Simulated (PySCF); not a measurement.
Worked example for `CB(C)N(C)C` (C4H12BN): ionisation energy to the radical cation

Computed at ωB97X-D3(BJ)/ma-def2-TZVP // PBE0-D3(BJ)/def2-SVP with PySCF (density fitting, grid level 2). Zero-point energies come from unscaled PBE0-D3(BJ)/def2-SVP harmonic frequencies.

```csv
state,structure,E / Eh
parent,parent,-239.528144
radical cation,parent,-239.197483
radical cation,radical cation,-239.215898
parent,radical cation,-239.489333
```

Zero-point energy of the radical cation less that of the parent: -0.098 eV. 1 Eh = 27.2114 eV.

Work out the vertical and adiabatic ionisation energy.

Vertical: (-239.197483) − (-239.528144) = 0.330661 Eh = 9.00 eV. Adiabatic: 0.312246 Eh = 8.497 eV, and 8.40 eV with zero-point energy.

And the inner reorganisation energy of self-exchange?

The radical cation relaxes by 501.1 meV and the parent by 1056.1 meV, so λ = 1557 meV.

---

Worked example for 2,2-dimethylaziridine: ionisation energy to the radical cation

Structure: `CC1(C)CN1` (C4H9N).

These are calculated values, ωB97X-D3(BJ)/ma-def2-TZVP in PySCF (grid level 2) at geometries from PBE0-D3(BJ)/def2-SVP. Zero-point energies come from unscaled PBE0-D3(BJ)/def2-SVP harmonic frequencies.

```csv
state,structure,E / Eh
parent,parent,-212.750260
radical cation,parent,-212.407582
radical cation,radical cation,-212.428638
parent,radical cation,-212.718016
```

Zero-point energy of the radical cation less that of the parent: -0.053 eV. 1 Eh = 27.2114 eV.

Task: Work out the vertical and adiabatic ionisation energy.

Result: Vertical: (-212.407582) − (-212.750260) = 0.342678 Eh = 9.32 eV. Adiabatic: 0.321622 Eh = 8.752 eV, and 8.70 eV with zero-point energy.

Task: And the inner reorganisation energy of self-exchange?

Result: The radical cation relaxes by 573.0 meV and the parent by 877.4 meV, so λ = 1450 meV.

---

Worked example for `CN(C)BN(C)C` (C4H13BN2): ionisation energy to the radical cation

Computed at ωB97X-D3(BJ)/ma-def2-TZVP // PBE0-D3(BJ)/def2-SVP with PySCF (density fitting, grid level 2). Zero-point energies come from unscaled PBE0-D3(BJ)/def2-SVP harmonic frequencies.

```tsv
state	structure	E / Eh
parent	parent	-294.919588
radical cation	parent	-294.628372
radical cation	radical cation	-294.632199
parent	radical cation	-294.917790
```

Zero-point energy of the radical cation less that of the parent: -0.032 eV. 1 Eh = 27.2114 eV.

Problem. Work out the vertical and adiabatic ionisation energy.

Solution. Vertical: (-294.628372) − (-294.919588) = 0.291216 Eh = 7.92 eV. Adiabatic: 0.287389 Eh = 7.820 eV, and 7.79 eV with zero-point energy.

Problem. And the inner reorganisation energy of self-exchange?

Solution. The radical cation relaxes by 104.2 meV and the parent by 48.9 meV, so λ = 153 meV.

Run times: 15 timed runs behind this (inputs of 14 to 20 atoms) needed 28 s to 61 min of wall time each (median 71 s), on one thread of Arm Neoverse N1 or Intel Xeon Platinum 8259CL. The hosts were shared, so the times are rough.
